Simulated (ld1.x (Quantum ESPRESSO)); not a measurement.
## Pseudopotential generation for actinium: TM, LDA (PZ), fully relativistic.

ld1.x (Quantum ESPRESSO) 7.5 was run on this input:

```
&input
   title='Ac', zed=89., rel=2, dft='PZ', iswitch=3,
   config='[Rn] 5f0 6d1 7s0 7p0', rel_dist='average',
   nld=7, rlderiv=4.55, eminld=-6.0, emaxld=5.0, deld=0.02
 /
 &inputp
   pseudotype=2, tm=.true., lloc=-1, rcloc=3.05,
   nlcc=.true.,
   file_pseudopw='Ac.UPF', file_wfcaegen='ae.wfc', file_wfcncgen='nc.wfc', file_beta='beta', file_chi='chi'
 /
4
6S  1  0   2.00   0.00  2.30  2.30  0.0
6P  2  1   6.00   0.00  2.60  2.60  0.0
6D  3  2   1.00   0.00  4.20  4.20  0.0
5F  4  3   0.00   0.00  1.70  1.70  0.0
 &test
   configts(1)='5f0 6s2 6p6 6d1 7s0 7p0'
 /
```

Command:

```bash
ld1.x < Ac.in > Ac.out
```

The program printed (shortened: banner, matrices, multipoles, cross overlaps and the repeated all-electron block are left out):

```
Program LD1 v.7.5
     --------------------------- All-electron run ----------------------------

     Ac
     dirac relativistic calculation

     atomic number is 89.00
     dft =PZ   lsd =0 sic =0 latt =0  beta=0.20 tr2=1.0E-14
     Exchange-correlation= PZ
                           (   1   1   0   0   0   0   0)
     mesh =1289 r(mesh) = 100.62127 a.u. xmin = -7.00 dx = 0.01250
     1 Ry =  13.60569312 eV, c = 137.03599908

     n l j   nl                  e(Ry)          e(Ha)          e(eV)
     Spin orbit split results
     1 0 0.5 1S 1( 2.00)     -7851.3999     -3925.7000   -106823.7382
     2 0 0.5 2S 1( 2.00)     -1448.7125      -724.3563    -19710.7383
     2 1 0.5 2P 1( 2.00)     -1395.5672      -697.7836    -18987.6590
     2 1 1.5 2P 1( 4.00)     -1156.8393      -578.4196    -15739.6000
     3 0 0.5 3S 1( 2.00)      -361.8443      -180.9222     -4923.1426
     3 1 0.5 3P 1( 2.00)      -337.7189      -168.8595     -4594.9003
     3 1 1.5 3P 1( 4.00)      -283.2147      -141.6073     -3853.3317
     4 0 0.5 4S 1( 2.00)       -90.5192       -45.2596     -1231.5765
     4 1 0.5 4P 1( 2.00)       -79.7787       -39.8894     -1085.4450
     4 1 1.5 4P 1( 4.00)       -65.7970       -32.8985      -895.2142
     3 2 1.5 3D 1( 4.00)      -244.5102      -122.2551     -3326.7304
     3 2 2.5 3D 1( 6.00)      -233.2631      -116.6315     -3173.7058
     5 0 0.5 5S 1( 2.00)       -20.1625       -10.0812      -274.3246
     5 1 0.5 5P 1( 2.00)       -16.1126        -8.0563      -219.2230
     5 1 1.5 5P 1( 4.00)       -12.9539        -6.4770      -176.2469
     4 2 1.5 4D 1( 4.00)       -48.5437       -24.2719      -660.4711
     4 2 2.5 4D 1( 6.00)       -45.9526       -22.9763      -625.2174
     6 0 0.5 6S 1( 2.00)        -3.9048        -1.9524       -53.1269
     5 2 1.5 5D 1( 4.00)        -7.0621        -3.5310       -96.0846
     5 2 2.5 5D 1( 6.00)        -6.6058        -3.3029       -89.8761
     4 3 2.5 4F 1( 6.00)       -23.3187       -11.6594      -317.2672
     4 3 3.5 4F 1( 8.00)       -22.6660       -11.3330      -308.3868
     6 1 0.5 6P 1( 2.00)        -2.7752        -1.3876       -37.7592
     6 1 1.5 6P 1( 4.00)        -2.2677        -1.1339       -30.8539
     5 3 2.5 5F 1( 0.00)        -0.9199        -0.4600       -12.5165
     5 3 3.5 5F 1( 0.00)        -0.8848        -0.4424       -12.0380
     6 2 1.5 6D 1( 0.40)        -1.0188        -0.5094       -13.8620
     6 2 2.5 6D 1( 0.60)        -0.9784        -0.4892       -13.3119
     7 0 0.5 7S 1( 0.00)        -1.0388        -0.5194       -14.1341
     7 1 0.5 7P 1( 0.00)        -0.7761        -0.3880       -10.5592
     7 1 1.5 7P 1( 0.00)        -0.6895        -0.3448        -9.3815
     Averaged results
     1 0     1S 1( 2.00)     -7851.3999     -3925.7000   -106823.7382
     2 0     2S 1( 2.00)     -1448.7125      -724.3563    -19710.7383
     2 1     2P 1( 6.00)     -1236.4152      -618.2076    -16822.2863
     3 0     3S 1( 2.00)      -361.8443      -180.9222     -4923.1426
     3 1     3P 1( 6.00)      -301.3828      -150.6914     -4100.5213
     4 0     4S 1( 2.00)       -90.5192       -45.2596     -1231.5765
     4 1     4P 1( 6.00)       -70.4576       -35.2288      -958.6245
     3 2     3D 1(10.00)      -237.7619      -118.8810     -3234.9156
     5 0     5S 1( 2.00)       -20.1625       -10.0812      -274.3246
     5 1     5P 1( 6.00)       -14.0068        -7.0034      -190.5723
     4 2     4D 1(10.00)       -46.9891       -23.4945      -639.3189
     6 0     6S 1( 2.00)        -3.9048        -1.9524       -53.1269
     5 2     5D 1(10.00)        -6.7883        -3.3941       -92.3595
     4 3     4F 1(14.00)       -22.9457       -11.4729      -312.1927
     6 1     6P 1( 6.00)        -2.4369        -1.2184       -33.1557
     5 3     5F 1( 0.00)        -0.8998        -0.4499       -12.2431
     6 2     6D 1( 1.00)        -0.9946        -0.4973       -13.5319
     7 0     7S 1( 0.00)        -1.0388        -0.5194       -14.1341
     7 1     7P 1( 0.00)        -0.7184        -0.3592        -9.7740

     final scf error:  6.7E-16 reached in  26 iterations

     Etot =  -51544.511021 Ry,  -25772.255511 Ha, -701298.799131 eV

     Ekin =   62152.776178 Ry,   31076.388089 Ha,  845631.599426 eV
     Encl = -132115.682031 Ry,  -66057.841016 Ha,-1797525.426450 eV
     Eh   =   19292.300112 Ry,    9646.150056 Ha,  262485.114965 eV
     Exc  =    -873.905281 Ry,    -436.952640 Ha,  -11890.087071 eV

     normalization and overlap integrals

     s(1S/1S) =  1.000000  <r> =   0.0143  <r2> =    0.0003  r(max) =   0.0086
     s(2S/2S) =  1.000000  <r> =   0.0594  <r2> =    0.0043  r(max) =   0.0510
     s(2P/2P) =  1.000000  <r> =   0.0483  <r2> =    0.0030  r(max) =   0.0373
     s(2P/2P) =  1.000000  <r> =   0.0582  <r2> =    0.0041  r(max) =   0.0456
     s(3S/3S) =  1.000000  <r> =   0.1547  <r2> =    0.0275  r(max) =   0.1439
     s(3P/3P) =  1.000000  <r> =   0.1456  <r2> =    0.0248  r(max) =   0.1335
     s(3P/3P) =  1.000000  <r> =   0.1633  <r2> =    0.0310  r(max) =   0.1513
     s(4S/4S) =  1.000000  <r> =   0.3377  <r2> =    0.1289  r(max) =   0.3203
     s(4P/4P) =  1.000000  <r> =   0.3366  <r2> =    0.1291  r(max) =   0.3163
     s(4P/4P) =  1.000000  <r> =   0.3727  <r2> =    0.1578  r(max) =   0.3495
     s(3D/3D) =  1.000000  <r> =   0.1411  <r2> =    0.0234  r(max) =   0.1164
     s(3D/3D) =  1.000000  <r> =   0.1464  <r2> =    0.0250  r(max) =   0.1208
     s(5S/5S) =  1.000000  <r> =   0.7143  <r2> =    0.5707  r(max) =   0.6780
     s(5P/5P) =  1.000000  <r> =   0.7473  <r2> =    0.6276  r(max) =   0.6951
     s(5P/5P) =  1.000000  <r> =   0.8281  <r2> =    0.7702  r(max) =   0.7683
     s(4D/4D) =  1.000000  <r> =   0.3712  <r2> =    0.1589  r(max) =   0.3409
     s(4D/4D) =  1.000000  <r> =   0.3822  <r2> =    0.1682  r(max) =   0.3495
     s(6S/6S) =  1.000000  <r> =   1.5971  <r2> =    2.8486  r(max) =   1.4533
     s(5D/5D) =  1.000000  <r> =   0.9449  <r2> =    1.0158  r(max) =   0.8491
     s(5D/5D) =  1.000000  <r> =   0.9747  <r2> =    1.0810  r(max) =   0.8705
     s(4F/4F) =  1.000000  <r> =   0.3761  <r2> =    0.1666  r(max) =   0.3009
     s(4F/4F) =  1.000000  <r> =   0.3817  <r2> =    0.1714  r(max) =   0.3046
     s(6P/6P) =  1.000000  <r> =   1.7954  <r2> =    3.6191  r(max) =   1.6062
     s(6P/6P) =  1.000000  <r> =   2.0226  <r2> =    4.5919  r(max) =   1.7974
     s(5F/5F) =  1.000000  <r> =   1.7898  <r2> =    4.0084  r(max) =   1.2354
     s(5F/5F) =  1.000000  <r> =   1.8429  <r2> =    4.2577  r(max) =   1.2666
     s(6D/6D) =  1.000000  <r> =   2.8961  <r2> =    9.5435  r(max) =   2.4568
     s(6D/6D) =  1.000000  <r> =   2.9942  <r2> =   10.1922  r(max) =   2.5507
     s(7S/7S) =  1.000000  <r> =   3.7116  <r2> =   15.3093  r(max) =   3.4003
     s(7P/7P) =  1.000000  <r> =   4.3455  <r2> =   21.0291  r(max) =   4.0003
     s(7P/7P) =  1.000000  <r> =   4.7781  <r2> =   25.4123  r(max) =   4.4210

     ------------------------ End of All-electron run ------------------------

     --------------------- Generating NC pseudopotential ---------------------

      Generating local potential from pseudized AE potential:
      Matching radius rcloc =   3.0500

      Local pseudo, rcloc= 3.038 Estimated cut-off energy=     2.52 Ry

      Computing core charge for nlcc:

       r > 1.30 : true rho core
       r < 1.30 : rho core = a sin(br)/r    a=  13.31  b=   2.08

      Integrated core pseudo-charge :  10.66

     Fully relativistic calculation: |psi|^2

     Wfc 6S LC norm =  0.99975478 SC norm =  0.00024522 missing  0.00000000

     Wfc 6P LC norm =  0.99980662 SC norm =  0.00019338 missing  0.00000000

     Wfc 6P LC norm =  0.99984686 SC norm =  0.00015313 missing  0.00000002

     Wfc 6D LC norm =  0.99992753 SC norm =  0.00007242 missing  0.00000005

     Wfc 6D LC norm =  0.99993222 SC norm =  0.00006715 missing  0.00000063

     Wfc 5F LC norm =  0.99980160 SC norm =  0.00019840 missing  0.00000000

     Wfc 5F LC norm =  0.99981166 SC norm =  0.00018820 missing  0.00000014

      Wfc   6S  rcut= 2.308  Using Troullier-Martins method

      Wfc   6P  rcut= 2.615  Using Troullier-Martins method

      Wfc   6P  rcut= 2.615  Using Troullier-Martins method

      Wfc   6D  rcut= 4.205  Using Troullier-Martins method

      Wfc   6D  rcut= 4.205  Using Troullier-Martins method

      Wfc   5F  rcut= 1.710  Using Troullier-Martins method

      Wfc   5F  rcut= 1.710  Using Troullier-Martins method

     ------------------- End of pseudopotential generation -------------------

     Computing logarithmic derivative in   4.56142

       Warning: n=2, l=0 expected 1 nodes, found 2
       Setting wfc to zero for this iteration
       (This warning will only be printed once per wavefunction)

       Warning: n=3, l=1 expected 1 nodes, found 2
       Setting wfc to zero for this iteration
       (This warning will only be printed once per wavefunction)

     Computing logarithmic derivative in   4.56142
     Computing the partial wave expansion
     R is outside the sphere for l=    0 j= 0.50
     R is outside the sphere for l=    1 j= 0.50
     R is outside the sphere for l=    1 j= 1.50
     R is outside the sphere for l=    2 j= 1.50
     R is outside the sphere for l=    2 j= 2.50
     R is outside the sphere for l=    3 j= 2.50
     R is outside the sphere for l=    3 j= 3.50

     ---------------------- Testing the pseudopotential ----------------------

     Ac
     dirac relativistic calculation

     atomic number is 89.00   valence charge is 11.00
     dft =PZ   lsd =0 sic =0 latt =0  beta=0.20 tr2=1.0E-14
     mesh =1289 r(mesh) = 100.62127 xmin = -7.00 dx = 0.01250

     n l  j  nl             e AE (Ry)       e PS (Ry)    De AE-PS (Ry)
     4 3 2.5 5F   1( 0.00)       -0.91995       -0.91990       -0.00005
     4 3 3.5 5F   1( 0.00)       -0.88478       -0.88478        0.00000
     1 0 0.5 6S   1( 2.00)       -3.90476       -3.90476        0.00000
     2 1 0.5 6P   1( 2.00)       -2.77525       -2.77525       -0.00000
     2 1 1.5 6P   1( 4.00)       -2.26772       -2.26772        0.00000
     3 2 1.5 6D   1( 0.40)       -1.01884       -1.01884       -0.00000
     3 2 2.5 6D   1( 0.60)       -0.97840       -0.97840        0.00000
     2 0 0.5 7S   1( 0.00)       -1.03884       -1.03884        0.00000
     3 1 0.5 7P   1( 0.00)       -0.77608       -0.79339        0.01730  !
     3 1 1.5 7P   1( 0.00)       -0.68953       -0.68953        0.00000

     eps = 5.4E-15  iter = 13

     Etot =  -51544.511021 Ry,  -25772.255511 Ha, -701298.799131 eV
     Etotps =   -75.385450 Ry,     -37.692725 Ha,   -1025.671302 eV

     Ekin =      12.362254 Ry,       6.181127 Ha,     168.197037 eV
     Encl =     -97.231934 Ry,     -48.615967 Ha,   -1322.907853 eV
     Ehrt =      37.033708 Ry,      18.516854 Ha,     503.869261 eV
     Ecxc =     -25.800530 Ry,     -12.900265 Ha,    -351.034090 eV
     (Ecc =     -16.321324 Ry,      -8.160662 Ha,    -222.062928 eV)
     Epseu=      -1.748949 Ry,      -0.874474 Ha,     -23.795657 eV

     ---------------------- End of pseudopotential test ----------------------
```

A Bessel basis up to 400 Ry misses an occupied level by 0.03 Ry, so cutoffs were not judged. Note: ghost states, extra bound levels that the all-electron valence spectrum of the same l lacks: p3/2 at -177.6 eV, s at -61.7 eV (other channels not judged).

Generation and configuration tests took about 5.6 s on one core of a shared server CPU.
